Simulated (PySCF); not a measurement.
Stepwise substitution at one centre (In Cl-N(CH3)2). All species are isolated molecules in the gas phase. One relaxed conformer stands for each flexible species; it need not be the lowest. Strings in code marks are SMILES.

The LUMO from two functionals at the same geometries (PBE0-D3(BJ)/def2-SVP), both in PySCF: PBE-D3(BJ)/def2-TZVP and TPSSh-D3(BJ)/def2-TZVP. 

```
species                                                                                                   PBE-D3(BJ)/def2-TZVP (eV)  TPSSh-D3(BJ)/def2-TZVP (eV)
--------------------------------------------------------------------------------------------------------  -------------------------  ---------------------------
0 of 3 Cl replaced by N(CH3)2 (`[Cl][In]([Cl])[Cl]`)                                                                          -3.97                        -3.51
1 of 3 Cl replaced by N(CH3)2 (`C[N](C)[In]([Cl])[Cl]` (C–N–In–Cl torsion 180°))                                              -3.06                        -2.58
2 of 3 Cl replaced by N(CH3)2 (`C[N]([In]([Cl])[N](C)C)C` (C–N–In–Cl torsion -4°, Cl–In–N–C torsion 4°))                      -2.22                        -1.70
3 of 3 Cl replaced by N(CH3)2 (`C[N]([In]([N](C)C)[N](C)C)C`)                                                                 -1.62                        -1.09
```

Over these rows, drawn at random from the members with no instability flagged (it was tested for open shells, ions and some series alone), PBE minus TPSSh-D3(BJ): mean -0.50 eV, from -0.54 eV to -0.46 eV.
